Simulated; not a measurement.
trans-Cu(NH3)2(malonaldehydate)2 (C₆H₁₂CuN₂O₄). Charge 0, multiplicity 2. Geometry PBE-D4/def2-SVP; atoms count from 1.

```xyz
25

Cu    0.001    0.001    0.000
N     0.773    0.761    2.050
H     0.300    1.601    2.408
H     1.775    0.985    2.002
H     0.663    0.033    2.768
N    -0.774   -0.762   -2.049
H    -0.294   -1.597   -2.411
H    -0.678   -0.032   -2.766
H    -1.773   -0.998   -1.993
O    -0.035   -1.912    0.708
C     0.883   -2.747    0.462
C     2.101   -2.536   -0.222
C     2.530   -1.281   -0.707
O     1.917   -0.175   -0.676
H     0.712   -3.789    0.841
H     2.781   -3.393   -0.337
H     3.550   -1.263   -1.174
O     0.036    1.913   -0.709
C    -0.882    2.748   -0.462
C    -2.100    2.538    0.221
C    -2.529    1.282    0.706
O    -1.916    0.176    0.675
H    -0.711    3.790   -0.841
H    -2.780    3.394    0.336
H    -3.550    1.264    1.172
```

Single mean-field runs in def2-TZVP are fitted with def2-universal-jkfit. No other spin state of charge 0 was run.

Problem. Estimate the Mulliken populations from the PBE0/def2-TZVP orbitals of the program.

Solution. 
| atom | charge (e) | spin (α − β) | d electrons |
| --- | --- | --- | --- |
| Cu1 | 0.46 | 0.72 | 9.41 |
| N2 | -0.64 | 0.00 | – |
| H3 | 0.26 | 0.00 | – |
| H4 | 0.26 | 0.00 | – |
| H5 | 0.26 | 0.00 | – |
| N6 | -0.64 | 0.00 | – |
| H7 | 0.26 | 0.00 | – |
| H8 | 0.26 | 0.00 | – |
| H9 | 0.26 | 0.00 | – |
| O10 | -0.34 | 0.07 | – |
| C11 | 0.12 | -0.01 | – |
| C12 | -0.27 | 0.00 | – |
| C13 | 0.12 | -0.01 | – |
| O14 | -0.34 | 0.07 | – |
| H15 | 0.10 | 0.01 | – |
| H16 | 0.12 | 0.00 | – |
| H17 | 0.10 | 0.01 | – |
| O18 | -0.34 | 0.07 | – |
| C19 | 0.12 | -0.01 | – |
| C20 | -0.27 | 0.00 | – |
| C21 | 0.12 | -0.01 | – |
| O22 | -0.34 | 0.07 | – |
| H23 | 0.10 | 0.01 | – |
| H24 | 0.12 | 0.00 | – |
| H25 | 0.10 | 0.01 | – |
Mulliken values and Mayer orders depend strongly on the basis.

Problem. Where does the spin sit?

Solution. Summed by element: Cu 0.72, N 0.00, H 0.04, O 0.27, C -0.02, of 1 unpaired in all. Largest on single atoms: Cu1 0.72, O22 0.07, O14 0.07.

Problem. And the Mayer bond orders between bonded heavy atoms (over 0.3)?

Solution. Cu1–O10 0.45 (2.04 Å); Cu1–O14 0.45 (2.04 Å); Cu1–O18 0.45 (2.04 Å); Cu1–O22 0.45 (2.04 Å); O10–C11 1.62 (1.27 Å); C11–C12 1.33 (1.41 Å); C12–C13 1.33 (1.41 Å); C13–O14 1.62 (1.27 Å); O18–C19 1.62 (1.27 Å); C19–C20 1.33 (1.41 Å); C20–C21 1.33 (1.41 Å); C21–O22 1.62 (1.27 Å).
